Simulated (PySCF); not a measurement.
C₅H₁₅N₂Si, charge -1, singlet, at a GFN2-xTB geometry (a state made from the parent by changing its charge); PySCF with MP2/def2-SVP.

Input for PySCF:
```python
from pyscf import gto, scf, mp

mol = gto.M(
    atom='''
C     2.296184   -1.766060   -0.477634
N     0.919147   -1.411609   -0.348589
Si    0.367123    0.107680   -0.007128
C     0.963232    1.600382   -1.088890
C     0.643553    0.836469    1.787345
N    -1.380046    0.070996   -0.267206
C    -2.138662    1.233041    0.054757
C    -2.048117   -1.128763    0.119652
H     2.366824   -2.788635   -0.879331
H     2.873108   -1.112344   -1.158917
H     2.845069   -1.762582    0.483834
H     2.028396    1.476363   -1.274342
H     0.831702    2.581448   -0.635371
H     0.468779    1.608951   -2.056793
H     1.704254    0.948939    2.007784
H     0.234211    0.153893    2.531060
H     0.174544    1.807507    1.945270
H    -2.348183    1.330691    1.139596
H    -1.603159    2.122027   -0.269085
H    -3.115376    1.210851   -0.457062
H    -2.293170   -1.149886    1.199289
H    -2.993946   -1.245386   -0.433038
H    -1.383623   -1.955479   -0.103926
''',
    basis='def2-svp',
    charge=-1,
    spin=0,
    verbose=4,
)

mf = scf.RHF(mol)
mf.kernel()

pt = mp.MP2(mf)
pt.kernel()
print('E(MP2) = %.10f' % pt.e_tot)
mf.analyze()
```

Problem. Predict the main parts of the log of this PySCF run.

Solution. 
```
PySCF version 2.14.0

[INPUT] verbose = 4
[INPUT] num. atoms = 23
[INPUT] num. electrons = 74
[INPUT] charge = -1
[INPUT] spin (= nelec alpha-beta = 2S) = 0
[INPUT] symmetry False subgroup None
[INPUT] Mole.unit = angstrom
[INPUT] Symbol           X                Y                Z      unit          X                Y                Z       unit  Magmom
[INPUT]  1 C      2.296184000000  -1.766060000000  -0.477634000000 AA    4.339158891608  -3.337369719549  -0.902597447781 Bohr   0.0
[INPUT]  2 N      0.919147000000  -1.411609000000  -0.348589000000 AA    1.736936098216  -2.667554404971  -0.658737740036 Bohr   0.0
[INPUT]  3 Si     0.367123000000   0.107680000000  -0.007128000000 AA    0.693761924029   0.203485709093  -0.013469967816 Bohr   0.0
[INPUT]  4 C      0.963232000000   1.600382000000  -1.088890000000 AA    1.820244674417   3.024283674684  -2.057703879778 Bohr   0.0
[INPUT]  5 C      0.643553000000   0.836469000000   1.787345000000 AA    1.216138916642   1.580697321689   3.377592540111 Bohr   0.0
[INPUT]  6 N     -1.380046000000   0.070996000000  -0.267206000000 AA   -2.607908979302   0.134162995940  -0.504946158841 Bohr   0.0
[INPUT]  7 C     -2.138662000000   1.233041000000   0.054757000000 AA   -4.041485453015   2.330109790360   0.103475733403 Bohr   0.0
[INPUT]  8 C     -2.048117000000  -1.128763000000   0.119652000000 AA   -3.870380201066  -2.133052929542   0.226109510256 Bohr   0.0
[INPUT]  9 H      2.366824000000  -2.788635000000  -0.879331000000 AA    4.472649145048  -5.269756411376  -1.661694762840 Bohr   0.0
[INPUT] 10 H      2.873108000000  -1.112344000000  -1.158917000000 AA    5.429387246297  -2.102025516303  -2.190035731103 Bohr   0.0
[INPUT] 11 H      2.845069000000  -1.762582000000   0.483834000000 AA    5.376401215490  -3.330797252088   0.914313749753 Bohr   0.0
[INPUT] 12 H      2.028396000000   1.476363000000  -1.274342000000 AA    3.833112912163   2.789921730441  -2.408157369030 Bohr   0.0
[INPUT] 13 H      0.831702000000   2.581448000000  -0.635371000000 AA    1.571688997253   4.878229724806  -1.200677177491 Bohr   0.0
[INPUT] 14 H      0.468779000000   1.608951000000  -2.056793000000 AA    0.885863922947   3.040476737845  -3.886775464923 Bohr   0.0
[INPUT] 15 H      1.704254000000   0.948939000000   2.007784000000 AA    3.220573306695   1.793234818919   3.794161877284 Bohr   0.0
[INPUT] 16 H      0.234211000000   0.153893000000   2.531060000000 AA    0.442594645361   0.290815622488   4.783010204842 Bohr   0.0
[INPUT] 17 H      0.174544000000   1.807507000000   1.945270000000 AA    0.329840356686   3.415693198234   3.676027538333 Bohr   0.0
[INPUT] 18 H     -2.348183000000   1.330691000000   1.139596000000 AA   -4.437422760360   2.514641546424   2.153524332650 Bohr   0.0
[INPUT] 19 H     -1.603159000000   2.122027000000  -0.269085000000 AA   -3.029531444132   4.010049858932  -0.508496954229 Bohr   0.0
[INPUT] 20 H     -3.115376000000   1.210851000000  -0.457062000000 AA   -5.887207415043   2.288176767656  -0.863722001946 Bohr   0.0
[INPUT] 21 H     -2.293170000000  -1.149886000000   1.199289000000 AA   -4.333463257069  -2.172969614472   2.266327754204 Bohr   0.0
[INPUT] 22 H     -2.993946000000  -1.245386000000  -0.433038000000 AA   -5.657737971737  -2.353438459368  -0.818323221529 Bohr   0.0
[INPUT] 23 H     -1.383623000000  -1.955479000000  -0.103926000000 AA   -2.614668529649  -3.695319752338  -0.196391677222 Bohr   0.0

nuclear repulsion = 495.621360648702
number of shells = 95
number of NR pGTOs = 309
number of NR cGTOs = 191
basis = def2-svp
ecp = {}

******** <class 'pyscf.scf.hf.RHF'> ********
method = RHF
initial guess = minao
damping factor = 0
level_shift factor = 0
DIIS = <class 'pyscf.scf.diis.CDIIS'>
diis_start_cycle = 1
diis_space = 8
diis_damp = 0
SCF conv_tol = 1e-09
SCF conv_tol_grad = None
SCF max_cycles = 50
direct_scf = True
direct_scf_tol = 1e-13
Set gradient conv threshold to 3.16228e-05
Initial guess from minao.
init E= -596.561205005984
  HOMO = -0.217828127649075  LUMO = 0.0903131972613633  gap/eV = 8.38495
cycle= 1 E= -595.440411845271  delta_E= 1.12  |g|= 0.675  |ddm|=  4.5
  HOMO = 0.0198032715283238  LUMO = 0.290377903690244  gap/eV = 7.36271
cycle= 2 E= -595.54313106163  delta_E= -0.103  |g|= 0.369  |ddm|= 1.44
  HOMO = -0.111932722975391  LUMO = 0.297258854183047  gap/eV = 11.13467
cycle= 3 E= -595.57553197114  delta_E= -0.0324  |g|= 0.0919  |ddm|= 0.637
  HOMO = -0.10125035878111  LUMO = 0.298705368160638  gap/eV = 10.88335
cycle= 4 E= -595.578040907012  delta_E= -0.00251  |g|= 0.0182  |ddm|= 0.133
  HOMO = -0.100317827323827  LUMO = 0.299107819411554  gap/eV = 10.86893
cycle= 5 E= -595.578147263559  delta_E= -0.000106  |g|= 0.00473  |ddm|= 0.0284
  HOMO = -0.0997229987495407  LUMO = 0.298990980936066  gap/eV = 10.84956
cycle= 6 E= -595.578157447667  delta_E= -1.02e-05  |g|= 0.00135  |ddm|= 0.0116
  HOMO = -0.0998505690675637  LUMO = 0.299021777602628  gap/eV = 10.85387
cycle= 7 E= -595.578158457345  delta_E= -1.01e-06  |g|= 0.00049  |ddm|= 0.00396
  HOMO = -0.0998419880810655  LUMO = 0.29902459069971  gap/eV = 10.85371
cycle= 8 E= -595.578158596915  delta_E= -1.4e-07  |g|= 0.000157  |ddm|= 0.00152
  HOMO = -0.0998316749101407  LUMO = 0.299022504241714  gap/eV = 10.85338
cycle= 9 E= -595.578158617235  delta_E= -2.03e-08  |g|= 4.27e-05  |ddm|= 0.000707
  HOMO = -0.0998275090436955  LUMO = 0.299023144467879  gap/eV = 10.85328
cycle= 10 E= -595.578158618957  delta_E= -1.72e-09  |g|= 1.44e-05  |ddm|= 0.000212
  HOMO = -0.0998237769173209  LUMO = 0.299023146613182  gap/eV = 10.85318
cycle= 11 E= -595.578158619144  delta_E= -1.86e-10  |g|= 4.71e-06  |ddm|= 7.12e-05
  HOMO = -0.0998233467055014  LUMO = 0.299023139049175  gap/eV = 10.85317
Extra cycle  E= -595.578158619159  delta_E= -1.55e-11  |g|= 2.22e-06  |ddm|= 1.37e-05
converged SCF energy = -595.578158619159

******** <class 'pyscf.mp.mp2.RMP2'> ********
nocc = 37, nmo = 191
E(RMP2) = -596.784072511882  E_corr = -1.20591389272269
E(SCS-RMP2) = -596.779008799371  E_corr = -1.20085018021211
E_corr(same-spin) = -0.28413056660206
E_corr(oppo-spin) = -0.921783326120628
E(MP2) = -596.7840725119
**** SCF Summaries ****
Total Energy =                        -595.578158619159353
Nuclear Repulsion Energy =             495.621360648702080
One-electron Energy =                -1814.148649908932839
Two-electron Energy =                  722.949130641071520
Two-electron Coulomb Energy =          788.156628962821287
DFT Exchange-Correlation Energy =      -65.207498321749767
HOMO-LUMO gap [eV] =                    10.853165686590927
**** MO energy ****
MO #1   energy= -68.5534474911725  occ= 2
MO #2   energy= -15.3474191908524  occ= 2
MO #3   energy= -15.2412422291569  occ= 2
MO #4   energy= -11.1066767844751  occ= 2
MO #5   energy= -11.0847525819817  occ= 2
MO #6   energy= -11.0619341787698  occ= 2
MO #7   energy= -11.0355994051464  occ= 2
MO #8   energy= -11.0352621123706  occ= 2
MO #9   energy= -5.9160330144117   occ= 2
MO #10  energy= -4.02801639024915  occ= 2
MO #11  energy= -4.02695538499409  occ= 2
MO #12  energy= -4.02652978515891  occ= 2
MO #13  energy= -1.02519355976497  occ= 2
MO #14  energy= -0.877642639380028 occ= 2
MO #15  energy= -0.788587613264166 occ= 2
MO #16  energy= -0.76965657428016  occ= 2
MO #17  energy= -0.745008287610522 occ= 2
MO #18  energy= -0.676045441249942 occ= 2
MO #19  energy= -0.643331547544545 occ= 2
MO #20  energy= -0.50466423599388  occ= 2
MO #21  energy= -0.469211571538143 occ= 2
MO #22  energy= -0.451312855809098 occ= 2
MO #23  energy= -0.42286572994024  occ= 2
MO #24  energy= -0.398877919570658 occ= 2
MO #25  energy= -0.390646979952128 occ= 2
MO #26  energy= -0.384597657262787 occ= 2
MO #27  energy= -0.380583015635856 occ= 2
MO #28  energy= -0.375374143753845 occ= 2
MO #29  energy= -0.372471299844939 occ= 2
MO #30  energy= -0.367292685631065 occ= 2
MO #31  energy= -0.348884514046679 occ= 2
MO #32  energy= -0.308097493778003 occ= 2
MO #33  energy= -0.295869459117703 occ= 2
MO #34  energy= -0.256410582178235 occ= 2
MO #35  energy= -0.177272506420365 occ= 2
MO #36  energy= -0.131603938180113 occ= 2
MO #37  energy= -0.0998233467055014 occ= 2
MO #38  energy= 0.299023139049175  occ= 0
MO #39  energy= 0.329664114884054  occ= 0
MO #40  energy= 0.348183130076207  occ= 0
MO #41  energy= 0.359330743288858  occ= 0
MO #42  energy= 0.369022878074301  occ= 0
MO #43  energy= 0.387119304632683  occ= 0
MO #44  energy= 0.392964003941217  occ= 0
MO #45  energy= 0.4030569518875    occ= 0
 ** Mulliken pop on meta-lowdin orthogonal AOs  **
 ** Mulliken pop  **
 ** Mulliken atomic charges  **
charge of    0C =     -0.06947
charge of    1N =     -0.91888
charge of    2Si =      1.11665
charge of    3C =     -0.54638
charge of    4C =     -0.55279
charge of    5N =     -0.51628
charge of    6C =     -0.09711
charge of    7C =     -0.11013
charge of    8H =      0.02826
charge of    9H =      0.00209
charge of   10H =      0.00390
charge of   11H =      0.06612
charge of   12H =      0.05463
charge of   13H =      0.06784
charge of   14H =      0.06054
charge of   15H =      0.06280
charge of   16H =      0.05406
charge of   17H =      0.02577
charge of   18H =      0.06747
charge of   19H =      0.04013
charge of   20H =      0.01807
charge of   21H =      0.03069
charge of   22H =      0.11202

WARN: System has nonzero charge -1; the dipole moment is origin-dependent.
Location of origin: [0. 0. 0.]

Dipole moment(X, Y, Z, Debye): -2.16368,  3.19090,  1.10655
```
